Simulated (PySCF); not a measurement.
PySCF input for Ga2(mu-F)2(F)4 (F₆Ga₂), SMILES [F][Ga]([F])[F].[F][Ga]([F])[F] (of the two monomers; the molecule is their bridged dimer), neutral, multiplicity 1, TDA-PBE0/def2-SVPD. Coordinates come from a B3LYP-D3(BJ)/def2-SVP optimisation. The isomer is the one that the SMILES or the coordinates give; other isomers of the formula were not compared.

```python
import numpy as np
from pyscf import gto, scf, dft, tdscf

mol = gto.M(
    atom='''
    Ga    0.00000000    0.00000000    1.47404834
    Ga    0.00000000   -0.00000000   -1.47404834
    F    -1.22461752   -0.00000000   -0.00000000
    F     0.00000000    1.54805773    2.24891584
    F     0.00000000   -1.54805773    2.24891585
    F     1.22461752   -0.00000000   -0.00000000
    F     0.00000000    1.54805773   -2.24891585
    F     0.00000000   -1.54805773   -2.24891584
    ''',
    basis='def2-SVPD',
    charge=0,
    spin=0,
    symmetry=True,
    max_memory=1600,
    verbose=4,
)
mf = dft.RKS(mol, xc='pbe0').density_fit(auxbasis='def2-universal-jkfit')
mf.grids.level = 3
mf.conv_tol = 1e-9
mf.max_cycle = 100
mf.kernel()
mf.grids = dft.Grids(mol).set(level=1).build(with_non0tab=True)  # coarser grid for the response kernel
td = tdscf.TDA(mf)
td.singlet = True
td.nstates = 6
td.conv_tol = 1e-4
td.kernel(x0=td.get_init_guess(mf, 11))
td.analyze()
tt = tdscf.TDA(mf)
tt.singlet = False
tt.nstates = 2
tt.conv_tol = 1e-4
tt.kernel(x0=tt.get_init_guess(mf, 7))
tt.analyze(verbose=3)
```

Output:

```
PySCF version 2.14.0

[INPUT] verbose = 4
[INPUT] num. atoms = 8
[INPUT] num. electrons = 116
[INPUT] charge = 0
[INPUT] spin (= nelec alpha-beta = 2S) = 0
[INPUT] symmetry True subgroup None
[INPUT] Mole.unit = angstrom
[INPUT] Symbol           X                Y                Z      unit          X                Y                Z       unit  Magmom
[INPUT]  1 Ga     0.000000000000   0.000000000000   1.474048340000 AA    0.000000000000   0.000000000000   2.785547656970 Bohr   0.0
[INPUT]  2 Ga     0.000000000000   0.000000000000  -1.474048340000 AA    0.000000000000   0.000000000000  -2.785547656970 Bohr   0.0
[INPUT]  3 F     -1.224617520000   0.000000000000   0.000000000000 AA   -2.314191720144   0.000000000000   0.000000000000 Bohr   0.0
[INPUT]  4 F      0.000000000000   1.548057730000   2.248915840000 AA    0.000000000000   2.925405134716   4.249835014796 Bohr   0.0
[INPUT]  5 F      0.000000000000  -1.548057730000   2.248915850000 AA    0.000000000000  -2.925405134716   4.249835033693 Bohr   0.0
[INPUT]  6 F      1.224617520000   0.000000000000   0.000000000000 AA    2.314191720144   0.000000000000   0.000000000000 Bohr   0.0
[INPUT]  7 F      0.000000000000   1.548057730000  -2.248915850000 AA    0.000000000000   2.925405134716  -4.249835033693 Bohr   0.0
[INPUT]  8 F      0.000000000000  -1.548057730000  -2.248915840000 AA    0.000000000000  -2.925405134716  -4.249835014796 Bohr   0.0

nuclear repulsion = 1162.81438933781
point group symmetry = D2h
symmetry origin: [0. 0. 0.]
symmetry axis x: [1. 0. 0.]
symmetry axis y: [0.0000000e+00 1.0000000e+00 1.2088127e-09]
symmetry axis z: [ 0.0000000e+00 -1.2088127e-09  1.0000000e+00]
num. orbitals of irrep Ag = 45
num. orbitals of irrep B1g = 16
num. orbitals of irrep B2g = 20
num. orbitals of irrep B3g = 26
num. orbitals of irrep Au = 13
num. orbitals of irrep B1u = 39
num. orbitals of irrep B2u = 29
num. orbitals of irrep B3u = 26
number of shells = 82
number of NR pGTOs = 358
number of NR cGTOs = 214
basis = def2-SVPD
ecp = {}


[settings echo left out]
init E= -4446.25335873473
HOMO (B1u) = -0.514436726954316  LUMO (Ag) = -0.140835947186591  gap/eV = 10.16620
cycle= 1 E= -4446.77408489932  delta_E= -0.521  |g|= 1.38  |ddm|= 4.43
HOMO (B3g) = -0.322350197355981  LUMO (Ag) = -0.101715761118486  gap/eV = 6.00377
cycle= 2 E= -4446.19192968642  delta_E= 0.582  |g|=  2.4  |ddm|= 3.83
HOMO (B2u) = -0.458096210664475  LUMO (Ag) = -0.111019598464697  gap/eV = 9.44444
cycle= 3 E= -4447.07364917366  delta_E= -0.882  |g|= 0.186  |ddm|= 2.38
HOMO (B3g) = -0.441667177576851  LUMO (Ag) = -0.106472987833451  gap/eV = 9.12110
cycle= 4 E= -4447.07827731112  delta_E= -0.00463  |g|= 0.0719  |ddm|= 0.187
HOMO (B3g) = -0.443380429195692  LUMO (Ag) = -0.103382628419094  gap/eV = 9.25181
cycle= 5 E= -4447.07905710995  delta_E= -0.00078  |g|= 0.0136  |ddm|= 0.047
HOMO (B3g) = -0.444067277695699  LUMO (Ag) = -0.104055861293912  gap/eV = 9.25218
cycle= 6 E= -4447.07907958853  delta_E= -2.25e-05  |g|= 0.00276  |ddm|= 0.0106
HOMO (B3g) = -0.444181081450349  LUMO (Ag) = -0.104086549101175  gap/eV = 9.25444
cycle= 7 E= -4447.07908062841  delta_E= -1.04e-06  |g|= 0.000344  |ddm|= 0.00241
HOMO (B3g) = -0.444198744252366  LUMO (Ag) = -0.104058429638403  gap/eV = 9.25569
cycle= 8 E= -4447.07908064768  delta_E= -1.93e-08  |g|= 5.85e-05  |ddm|= 0.000443
HOMO (B3g) = -0.44419742269675  LUMO (Ag) = -0.104063960176118  gap/eV = 9.25550
cycle= 9 E= -4447.07908064834  delta_E= -6.66e-10  |g|= 7.46e-06  |ddm|= 9.68e-05
HOMO (B3g) = -0.444196073271034  LUMO (Ag) = -0.104063780537978  gap/eV = 9.25547
Extra cycle  E= -4447.07908064833  delta_E= 1.73e-11  |g|= 1.02e-05  |ddm|= 1.41e-05
converged SCF energy = -4447.07908064833
tot grids = 46632


******** <class 'pyscf.tdscf.rks.TDA'> for <class 'pyscf.df.df_jk.DFSymAdaptedRKS'> ********
nstates = 6 singlet
deg_eia_thresh = 1.000e-03
wfnsym = None
conv_tol = 0.0001
eigh lindep = 1e-12
eigh level_shift = 0
eigh max_cycle = 100


Excitation energies (eV)
[7.74603075 7.75130865 7.77407345 7.79393024 7.97226109 7.98916332]

** Singlet excitation energies and oscillator strengths **
Excited State   1:  B3g      7.74603 eV    160.06 nm  f=0.0000
      57 -> 60        0.20776
      58 -> 59        0.66786
Excited State   2:  B2u      7.75131 eV    159.95 nm  f=0.0196
      57 -> 59       -0.66744
      58 -> 60       -0.20427
Excited State   3:  B1g      7.77407 eV    159.48 nm  f=0.0000
      55 -> 60       -0.22221
      56 -> 59       -0.66751
Excited State   4:   Au      7.79393 eV    159.08 nm  f=0.0000
      55 -> 59       -0.66516
      56 -> 60       -0.22862
Excited State   5:  B1u      7.97226 eV    155.52 nm  f=0.1584
      52 -> 60       -0.21111
      54 -> 59       -0.66806
Excited State   6:  B2g      7.98916 eV    155.19 nm  f=0.0000
      51 -> 60       -0.18452
      53 -> 59       -0.67839

** Transition electric dipole moments (AU) **
state          X           Y           Z        Dip. S.      Osc.
  1        -0.0000     -0.0000      0.0000      0.0000      0.0000
  2         0.0000     -0.3216      0.0000      0.1034      0.0196
  3        -0.0000     -0.0000     -0.0000      0.0000      0.0000
  4         0.0000     -0.0000      0.0000      0.0000      0.0000
  5         0.0000      0.0000      0.9007      0.8112      0.1584
  6        -0.0000      0.0000     -0.0000      0.0000      0.0000

** Transition velocity dipole moments (imaginary part, AU) **
state          X           Y           Z        Dip. S.      Osc.
  1         0.0000     -0.0000      0.0000      0.0000      0.0000
  2         0.0000     -0.0726     -0.0000      0.0053      0.0123
  3         0.0000     -0.0000     -0.0000      0.0000      0.0000
  4        -0.0000     -0.0000      0.0000      0.0000      0.0000
  5         0.0000      0.0000      0.2547      0.0649      0.1476
  6        -0.0000      0.0000     -0.0000      0.0000      0.0000

** Transition magnetic dipole moments (imaginary part, AU) **
state          X           Y           Z
  1         0.8978      0.0000     -0.0000
  2        -0.0000     -0.0000     -0.0000
  3        -0.0000      0.0000      0.5862
  4         0.0000     -0.0000      0.0000
  5         0.0000     -0.0000     -0.0000
  6         0.0000     -1.1389     -0.0000


******** <class 'pyscf.tdscf.rks.TDA'> for <class 'pyscf.df.df_jk.DFSymAdaptedRKS'> ********
nstates = 2 triplet
deg_eia_thresh = 1.000e-03
wfnsym = None
conv_tol = 0.0001
eigh lindep = 1e-12
eigh level_shift = 0
eigh max_cycle = 100


Excitation energies (eV)
[7.34380093 7.35012624]

** Triplet excitation energies and oscillator strengths **
Excited State   1:  B3g      7.34380 eV    168.83 nm  f=0.0000
Excited State   2:  B2u      7.35013 eV    168.68 nm  f=0.0000
```

The run converged.
